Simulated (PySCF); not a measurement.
**Choosing a basis for TDDFT**

Species: quadricyclane, C7H8.
Numbering: `[CH2:1]1[C@@H:2]2[C@H:3]3[C@@H:4]2[C@H:5]2[C@@H:6]1[C@@H:7]32` (hydrogens: H8, H9 on C1; H10 on C2; H11 on C3; H12 on C4; H13 on C5; H14 on C6; H15 on C7)

Cartesian coordinates in Å at the PBE0-D3(BJ)/def2-SVP level; atoms count from 1:
```xyz
15
C7H8 angstrom
C     -1.034   -0.980   -0.180
C      0.464   -1.113   -0.064
C      1.036    0.004    0.775
C      1.156    0.052   -0.727
C      0.082    1.156   -0.777
C     -1.132    0.525   -0.138
C     -0.039    1.107    0.724
H     -1.420   -1.399   -1.123
H     -1.564   -1.457    0.662
H      0.959   -2.087   -0.055
H      1.811   -0.123    1.532
H      2.042   -0.030   -1.357
H      0.053    2.013   -1.450
H     -2.091    1.044   -0.199
H     -0.179    1.919    1.438
```

TDDFT with PBE0 (PySCF), vertical singlets, core orbitals frozen in the response, spherical d and f functions. Geometry: PBE0-D3(BJ)/def2-SVP; no solvent, vibrations or thermal averaging.

```tsv
basis	functions	diffuse	S1 (eV)	S2 (eV)	S3 (eV)	S4 (eV)	S5 (eV)	LUMO (eV)	α (au)
6-31G*	114	no	7.57	7.61	8.42	8.94	9.00	2.89	59.9
def2-SVP	138	no	7.06	7.44	8.33	8.36	8.39	1.97	61.7
6-31+G*	142	yes	5.70	6.05	6.19	6.31	6.76	0.46	66.7
def2-SVPD	204	yes	6.21	6.64	6.94	7.09	7.46	0.93	68.1
aug-cc-pVDZ	233	yes	5.44	5.89	5.94	6.05	6.55	0.04	70.1
def2-TZVP	265	no	6.64	6.97	7.56	7.59	7.91	1.51	68.1
```

How much do these states and the polarisability depend on the basis?

States are compared by their number. Against the largest diffuse basis here (aug-cc-pVDZ, itself not a converged limit), sets without diffuse functions differ by up to 2.13 eV in S1 and 2.45 eV in S5; the smaller diffuse sets differ by up to 0.77 and 0.91 eV. State by state, the largest deviation of a set without diffuse functions is S1 2.13, S2 1.72, S3 2.48, S4 2.89, S5 2.45 eV. The same number needn't mean the same state in each row. Against aug-cc-pVDZ the polarisability deviates by -15% in 6-31G*, -12% in def2-SVP, -5% in 6-31+G*, -3% in def2-SVPD, -3% in def2-TZVP. A single + in a Pople set puts diffuse functions on heavy atoms only.

Wall time of the runs with 15 atoms in the input: TDDFT PBE0/6-31+G*, 12 s; TDDFT PBE0/6-31G*, 15 s; TDDFT PBE0/def2-SVP, 18 s; TDDFT PBE0/aug-cc-pVDZ, 22 s; TDDFT PBE0/def2-TZVP, 45 s; TDDFT PBE0/def2-SVPD, 63 s. They ran on one thread (processor not recorded). This isn't a like-for-like benchmark.
